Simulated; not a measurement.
A set of 12 reactions (group exchange), with CCSD(T)/CBS values in kJ/mol:

```tsv
reaction	ΔE
`[CH3][GaH][NH2]` + `CF` → `[CH3][GaH][CH2]F` + NH₃	81.9
`C[Si](N)(O)F` + `C=CCCF` → `C=C[Si](N)(O)F` + `CCCF`	12.3
`[SiH3][SnH]([Cl])[Cl]` + `C=C(F)SC` → `C[S][SnH]([Cl])[Cl]` + `C=C(F)[SiH3]`	-58.1
`[SiH3]CC[SiH2][SiH2][GaH2]` + `CCl` → `[SiH3]CC[SiH2]Cl` + `C[SiH2][GaH2]`	-128.2
`C=NB(N)O` + `CC(O)CO` → `NB(O)CO` + `C=NC(C)O`	66.0
`C[B]([AlH2])[GeH3]` + `[CH]1=[N][AlH]1` → `C[C]1=[N][AlH]1` + `[AlH2][BH][GeH3]`	9.1
`[SiH3][SnH]([Cl])[Cl]` + `OC1(F)C=C1` → `FC1([SiH3])C=C1` + `[OH][SnH]([Cl])[Cl]`	-34.5
`O=C[S][GaH2]` + `C=CCl` → `[Cl][GaH2]` + `C=CSC=O`	-62.5
`CO[SiH](N)Cl` + GeH₄ → `N[SiH](Cl)[GeH3]` + CH₃OH	99.2
`FB(F)C[SiH3]` + `C=C=O` → `O=C=C[SiH3]` + `CB(F)F`	-26.9
`Cl[SiH2][NH][GeH2][Cl]` + `F/C=C(/Cl)Br` → `[Cl][GeH2][NH][SiH](Cl)Cl` + `F/C=C/Br`	-178.6
`CC[SiH2][SnH3]` + `COC1=NC1` → `CO[SiH2][SnH3]` + `CCC1=NC1`	-101.3
```

Isolated molecules relaxed with PBE0-D4/def2-TZVP; ΔE leaves out vibrations. CCSD(T)/CBS adds triple-zeta CCSD(T) − MP2 to the extrapolated MP2 energy (def2 sets, frozen cores). This one scheme is used for every species. Double bonds are as drawn, so ΔE can hold a change between cis and trans. Functionals use def2-TZVPP. B3LYP here is the variant with VWN-RPA as its local correlation; programs differ in this. Elements past krypton have def2 core potentials. For Br, Ga, Ge, Sn outer-core shells are correlated without core-valence functions, which leaves a few kJ/mol of doubt a bond. Scalar relativity is left out up to krypton. Each species was taken in one conformer, which may not be the lowest. Close contacts that the SMILES don't draw, and that count in the energies: H···Ga 2.03 Å in `[SiH3]CC[SiH2][SiH2][GaH2]`.

Problem. Give the mean, mean absolute and largest difference (level minus CCSD(T)/CBS, kJ/mol) for: PBE-D4, r2SCAN-D4, PBE0-D4, ωB97M-V, B2PLYP, PBE, r2SCAN, PBE0, B3LYP, SCS-MP2/def2-TZVPP, CCSD(T)/def2-TZVPP, SCS-MP2/def2-QZVPP, MP2/CBS(def2), CCSD/CBS(def2). (An estimate is asked.)

Solution. The program gave:
| level | mean | mean absolute | largest |
| --- | --- | --- | --- |
| PBE-D4 | 5.0 | 10.7 | 21.7 |
| r2SCAN-D4 | 2.6 | 4.7 | 11.8 |
| PBE0-D4 | 3.9 | 8.0 | 22.0 |
| ωB97M-V | 0.7 | 3.8 | -8.1 |
| B2PLYP | -0.2 | 3.7 | -13.8 |
| PBE | 4.3 | 10.0 | 19.4 |
| r2SCAN | 2.4 | 4.4 | 11.5 |
| PBE0 | 3.2 | 7.3 | 22.2 |
| B3LYP | 0.4 | 5.2 | -17.2 |
| SCS-MP2/def2-TZVPP | -0.9 | 4.1 | -12.3 |
| CCSD(T)/def2-TZVPP | 1.3 | 1.8 | 4.0 |
| SCS-MP2/def2-QZVPP | -1.8 | 4.6 | -14.3 |
| MP2/CBS(def2) | -1.7 | 3.5 | -9.5 |
| CCSD/CBS(def2) | -0.7 | 2.0 | -7.7 |

The largest T1 diagnostic in the set is 0.019, for `[CH]1=[N][AlH]1` (customary mark 0.02).

CCSD(T)/CBS is a level of theory with its own doubt, and the functionals carry their triple-zeta basis error, so these figures describe this set and don't rank the functionals.

Wall times of runs on species here (4 to 19 atoms): PBE-D4/def2-TZVPP single point (47 runs), 0.5 to 4.8 s each on 2 to 4 threads, plus one NVIDIA H100 GPU for 5 of the runs; r2SCAN-D4/def2-TZVPP single point (47 runs), 0.9 to 8 s each on 2 to 4 threads, plus one NVIDIA H100 GPU for 5 of the runs; wB97M-V/def2-TZVPP single point (47 runs), 1.7 to 21 s each on 2 to 4 threads, plus one NVIDIA H100 GPU for 5 of the runs; MP2/def2-QZVPP single point (38 runs), 3.3 to 39 s each on 2 to 4 threads, plus one NVIDIA H100 GPU for 6 of the runs; CCSD(T)/def2-QZVPP single point (9 runs), 8.5 to 87 s each on 2 to 4 threads, plus one NVIDIA H100 GPU for one of the runs; PBE0-D4/def2-TZVP vibrational analysis (33 runs), 6 s to 3.8 min each on 2 to 4 threads. They ran on various AMD EPYC, Arm Neoverse and Intel Xeon processors (where recorded). Some hosts and some GPUs were shared with other jobs. The program was a development build.
